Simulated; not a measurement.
Reactions of FH5NPSi, SMILES `N[SiH](F)P`.

Computed with an electronic-structure code on PBE0-D4/def2-TZVP structures; ΔE is electronic, products minus reactants. CBS: MP2 limit from def2 TZ/QZ plus the TZ coupled-cluster correction, frozen cores. This one scheme is used for every species. DFT in def2-TZVPP. def2 core potentials past Kr. For I, Sb, Se outer-core shells are correlated without core-valence functions, which leaves a few kJ/mol of doubt a bond. Scalar relativity is left out up to krypton. Each species was taken in one conformer, which may not be the lowest.

```
                                                            reaction  CCSD(T)/CBS(def2) (eV)
            `N[SiH](F)P` + `C/C=C(\C)I` → `C[Si](N)(F)P` + `C=C(C)I`                       ?
                         `N[SiH](F)P` + `CBO` → `CBO[SiH](N)F` + PH₃                   -0.92
`N[SiH](F)P` + `BC(F)[SiH2]F` → `B[C@@H](F)[Si@@H](N)F` + `F[SiH2]P`                   -0.04
             `N[SiH](F)P` + `NC[SiH2]N` → `N[SiH2]P` + `NC[SiH](N)F`                   -0.02
               `N[SiH](F)P` + `BO[SiH3]` → `[SiH3]OP` + `B[SiH](N)F`                    2.11
                          `N[SiH](F)P` + `PBS` → `PBSP` + `N[SiH2]F`                    0.19
           `N[SiH](F)P` + `[F][AlH2]` → `[F][AlH][PH2]` + `N[SiH2]F`                       ?
 `N[SiH](F)P` + `[SeH][SiH2][SeH]` → `P[Se][SiH2][SeH]` + `N[SiH2]F`                    0.03
             `N[SiH](F)P` + `[OH][SbH2]` → `P[O][SbH2]` + `N[SiH2]F`                    0.33
                  `N[SiH](F)P` + `C1CCCC1` → `F[SiH2]P` + `NC1CCCC1`                       ?
```

**Question.** Fill in the missing values. (Best estimate.)

**Answer.** The calculation gave: `N[SiH](F)P` + `C/C=C(\C)I` → `C[Si](N)(F)P` + `C=C(C)I`: -0.47 eV; `N[SiH](F)P` + `[F][AlH2]` → `[F][AlH][PH2]` + `N[SiH2]F`: -0.31 eV; `N[SiH](F)P` + `C1CCCC1` → `F[SiH2]P` + `NC1CCCC1`: +1.45 eV.

Largest T1 diagnostic: 0.016, for `PBSP`.

Wall-clock times of runs on species here (4 to 17 atoms): PBE0-D4/def2-TZVPP single point (27 runs), 0.3 to 19 s each on 2 to 4 threads, plus one NVIDIA H100 GPU for 2 of the runs; PBE0-D4/def2-TZVP vibrational analysis (22 runs), 3 s to 7.7 min each on 2 to 4 threads. They ran on various AMD EPYC, Arm Neoverse and Intel Xeon processors (where recorded). Some hosts and some GPUs were shared, and the program was a development build.
